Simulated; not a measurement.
ZrCp2(SeMe)2 (C₁₂H₁₆Se₂Zr). Total charge 0; singlet. Geometry PBE-D4/def2-SVP.

```xyz
31

Zr    0.308   -0.252   -0.316
C     2.620   -1.209   -0.707
C     2.262   -0.437   -1.853
C     1.174   -1.096   -2.503
C     0.852   -2.264   -1.752
C     1.745   -2.332   -0.639
H     3.434   -0.983   -0.008
H     2.754    0.487   -2.183
H     0.686   -0.772   -3.430
H     0.061   -2.987   -1.989
H     1.753   -3.106    0.137
C    -1.383    1.526    0.308
C    -1.990    0.746   -0.720
C    -1.231    0.922   -1.911
C    -0.166    1.837   -1.625
C    -0.267    2.215   -0.259
H    -1.727    1.602    1.346
H    -2.875    0.108   -0.617
H    -1.450    0.461   -2.881
H     0.586    2.197   -2.338
H     0.405    2.904    0.265
Se   -1.166   -2.175    0.731
C    -2.433   -1.319    1.981
H    -1.883   -0.731    2.739
H    -2.991   -2.128    2.488
H    -3.154   -0.667    1.452
Se    1.799    0.458    1.748
C     0.712    1.589    2.951
H     0.451    2.554    2.476
H     1.327    1.789    3.848
H    -0.210    1.062    3.261
```

In the def2 sets Zr takes a core potential, while STO-3G treats all electrons; there is no spin–orbit coupling. LC-ωPBE has ω = 0.4 bohr⁻¹. Single mean-field runs in def2-TZVP are fitted with def2-universal-jkfit.

Task: Estimate the orbital energies around the gap (eV) with HF/STO-3G, r2SCAN-D4/def2-TZVP, r2SCANh-D4/def2-TZVP, PBE0-D4/def2-TZVP, LC-ωPBE/def2-TZVP.

Result: 
| orbital | HF/STO-3G | r2SCAN-D4/def2-TZVP | r2SCANh-D4/def2-TZVP | PBE0-D4/def2-TZVP | LC-ωPBE/def2-TZVP |
| --- | --- | --- | --- | --- | --- |
| HOMO−9 | -9.95 | -8.45 | -8.89 | -9.35 | -12.01 |
| HOMO−8 | -9.82 | -8.36 | -8.79 | -9.24 | -11.88 |
| HOMO−7 | -8.64 | -7.04 | -7.45 | -7.93 | -10.60 |
| HOMO−6 | -8.43 | -6.89 | -7.30 | -7.76 | -10.41 |
| HOMO−5 | -7.89 | -6.69 | -7.08 | -7.54 | -10.11 |
| HOMO−4 | -7.71 | -6.55 | -6.94 | -7.39 | -9.94 |
| HOMO−3 | -6.80 | -6.02 | -6.41 | -6.85 | -9.44 |
| HOMO−2 | -6.61 | -5.90 | -6.29 | -6.72 | -9.26 |
| HOMO−1 | -6.16 | -5.60 | -5.98 | -6.41 | -8.93 |
| HOMO | -5.19 | -4.78 | -5.13 | -5.51 | -7.91 |
| LUMO | 5.09 | -2.17 | -1.89 | -1.53 | 0.43 |
| LUMO+1 | 6.43 | -1.33 | -1.05 | -0.69 | 1.25 |
| LUMO+2 | 7.09 | -0.90 | -0.59 | -0.24 | 1.75 |
| LUMO+3 | 7.40 | -0.76 | -0.45 | -0.09 | 1.79 |
| LUMO+4 | 8.37 | -0.17 | 0.12 | 0.16 | 1.95 |
| LUMO+5 | 9.23 | -0.10 | 0.20 | 0.32 | 2.05 |

Timing: 5 timed runs behind this (inputs of 31 atoms) needed 14 to 25 s of wall time each (median 24 s), on one NVIDIA H100 GPU, with 2 threads of AMD EPYC 7R13. Among them: r2SCAN-D4/def2-TZVP single point, 23 s; r2SCANh-D4/def2-TZVP single point, 24 s; LC-wPBE/def2-TZVP single point, 25 s; PBE0-D4/def2-TZVP single point, 25 s. Launch command: `dft run in.yaml --threads 2 --pin off --events-out ev --progress --plain --max-ram 32768MiB --backend cuda --devices 0, --max-vram 18GiB`. This isn't a like-for-like benchmark. The hosts and some GPUs were shared with other jobs. The program was a development build.
